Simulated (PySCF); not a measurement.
Polarisability and C₆ of Bh⁸³⁺ (bohrium, charge +83)

[Ar] 3d6, high-spin 5D determinant. Computed with PySCF 2.14 in an even-tempered Gaussian basis (16 s from 32 bohr⁻², ratio 2.5; 13 p from 41 bohr⁻², ratio 2.5; 7 d from 41 bohr⁻², ratio 2.5; 4 f from 150 bohr⁻², ratio 2.7; 3 g from 230 bohr⁻², ratio 2.7), with the spin-free X2C one-electron Hamiltonian (Gaussian nucleus). Coupled (time-dependent) response in atomic units; α is the mean over directions.

```
method  mean α (bohr³)                     α xx, yy, zz  C₆ (like pair)      S(−4)
   UHF       0.0003703  0.0003472, 0.0003472, 0.0004165       1.196e-05  8.129e-08
  PBE0       0.0003704  0.0003475, 0.0003475, 0.0004163       1.198e-05  8.143e-08
```

S(−4) is the Cauchy moment in α(ω) = α(0) + S(−4) ω² + …

Spin-orbit coupling is absent.

α(iu) at UHF:

```tsv
u (hartree)	α(iu) (bohr³)
0	0.0003703
10.0	0.0003624
20.0	0.0003419
40.0	0.0002879
60.0	0.0002422
80.0	0.0002096
100	0.0001864
150	0.0001482
200	0.0001223
300	8.639e-05
500	4.734e-05
```

A single London oscillator, α(iu) = α/(1 + u²/ω²), gives C₆ = (3/4) ω α². Matching the computed C₆ needs ω = 4 × 1.196e-05 / (3 × 0.0003703²) = 116 hartree.

For an ion, C₆ is the dispersion term alone; charge-induced terms of lower order in 1/R come first.

The components differ because the open shell of this determinant is not spherical; for a pure term their mean is the scalar polarisability.

Spin-orbit coupling is strong in this species (close to jj coupling), so the high-spin LS determinant is a model state, not a physical level.
